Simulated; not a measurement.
Reaction (redistribution): `C[Si](O)(S)BF` + `N[SiH2][SiH3]` → `N[SiH2]BF` + `C[Si](O)([SiH3])S`

Computed with an electronic-structure code on PBE0-D4/def2-TZVP structures; ΔE is electronic, products minus reactants. CBS: MP2 limit from def2 TZ/QZ plus the TZ coupled-cluster correction, frozen cores. This one scheme is used for every species. One conformer a species, not always the lowest.

```tsv
species	CCSD(T)/CBS(def2) energy (Eh)
`C[Si](O)(S)BF`	-928.41373
`N[SiH2][SiH3]`	-637.08297
`N[SiH2]BF`	-471.43000
`C[Si](O)([SiH3])S`	-1094.06672
```

(1) Work out ΔE.

Largest T1 diagnostic among the species: 0.013.

Results:

(1) ΔE = (-471.43000) + (-1094.06672) − (-928.41373) − (-637.08297) = -0.00002 Eh = 0.00 eV.

Wall time of a run on species here: PBE0-D4/def2-TZVP vibrational analysis, 1.7 min. It ran on 2 threads of Arm Neoverse V1. Shared host; development build.
